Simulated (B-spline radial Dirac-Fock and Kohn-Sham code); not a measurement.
Radiative decay of the M5 hole in Rn⁵⁺

System: Rn⁵⁺, 1s2 2s2 2p6 3s2 3p6 3d10 4s2 4p6 4d10 4f14 5s2 5p6 5d10 6s2 6p1.

Input of the calculation (task.json; shells as n, l, electrons):

```json
{"items": [{
  "Z": 86,
  "q": 5,
  "cfg": [[1, 0, 2], [2, 0, 2], [2, 1, 6], [3, 0, 2], [3, 1, 6], [3, 2, 10], [4, 0, 2], [4, 1, 6], [4, 2, 10], [4, 3, 14], [5, 0, 2], [5, 1, 6], [5, 2, 10], [6, 0, 2], [6, 1, 1]],
  "A": 222,
  "rrms": 5.6915,
  "do": ["binding", "quiet", "decay"],
  "holes": ["K", "L1", "L2", "L3", "M1", "M2", "M3", "M4", "M5", "N1", "N2", "N3", "N4", "N5", "N6", "N7"]
}]}
```

Launch: `python xray_run.py task.json out`

The computed values come from a radial finite-basis atomic code: independent-particle rates on relativistic LDA orbitals of the hole state (multipoles up to L = 3, Coulomb Auger matrix elements, transition energies from Dirac-Fock).

| line | multipole | energy (eV) | rate (s⁻¹) | share (%) |
| --- | --- | --- | --- | --- |
| Mζ1 (M5-N3) | E1 | 2089.5 | 4.71e+12 | 2.92 |
| Mα2 (M5-N6) | E1 | 2657.0 | 7.56e+12 | 4.69 |
| Mα1 (M5-N7) | E1 | 2663.8 | 1.48e+14 | 91.7 |
| M5-O3 | E1 | 2758.9 | 9.86e+11 | 0.612 |

The listed lines hold 100.0 % of the radiative rate. The radiative width is 0.106 eV in the length form and 0.107 eV in the velocity form; the two differ because the transition energies are not eigenvalue differences of the potential that gave the orbitals.
